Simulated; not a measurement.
Reactions of `C[S][Zn][S]C`.

Calculated with an electronic-structure code (gas phase, PBE0-D4/def2-TZVP geometries, no zero-point term in ΔE). CCSD(T)/CBS is the MP2 limit (def2-TZVPP, def2-QZVPP) plus CCSD(T) − MP2 in def2-TZVPP, frozen cores. This one scheme is used for every species, atoms too. DFT in def2-TZVPP. Open shells (•) are unrestricted, without spin–orbit coupling. Spin–orbit coupling would lower the free atoms: a little for C, S. For Br outer-core shells are correlated without core-valence functions, so the limit isn't a true one: a few kJ/mol of doubt a bond, and 10 to 20 or more in all where bonds break to atoms. Scalar relativity is left out up to krypton. Each species was taken in one conformer, which may not be the lowest.

```csv
reaction,r2SCAN-D4 (kJ/mol),PBE-D4 (kJ/mol),HF/CBS(def2) (kJ/mol),CCSD/CBS(def2) (kJ/mol),CCSD(T)/CBS(def2) (kJ/mol)
`C[S][Zn][S]C` + `Brc1ccccc1` → `C[S][Zn][Br]` + `CSc1ccccc1`,-87,-80,-103,-90,-88
`C[S][Zn][S]C` → 2 C• + 6 H• + 2 S• + Zn (atom),3665,3699,2664,3578,3634
`C[S][Zn][S]C` + `C=CC(C)C` → `C=C(C)C(C)C` + `C[S][Zn][SH]`,-36,-34,-35,-38,-38
`C[S][Zn][S]C` + `[NH2][Al]([F])[F]` → `C[S][Zn][F]` + `C[S][Al]([NH2])[F]`,90,85,91,92,92
`C[S][Zn][S]C` + `S[SiH2]S` → `C[S][Zn][SH]` + `CS[SiH2]S`,-21,-21,-19,-20,-21
`C[S][Zn][S]C` + H₂S → `C[S][Zn][SH]` + CH₃SH,-12,-11,-19,-14,-12
```

Largest T1 diagnostic: 0.017, for Zn (atom).

Wall-clock times of runs on species here: PBE0-D4/def2-TZVP vibrational analysis (10 runs), 2.9 s to 2.7 min each. They ran on 2 to 4 threads of various AMD EPYC, Arm Neoverse and Intel Xeon processors (where recorded), plus one NVIDIA H100 GPU for 2 of the runs. Some shared hosts and GPUs; development build.
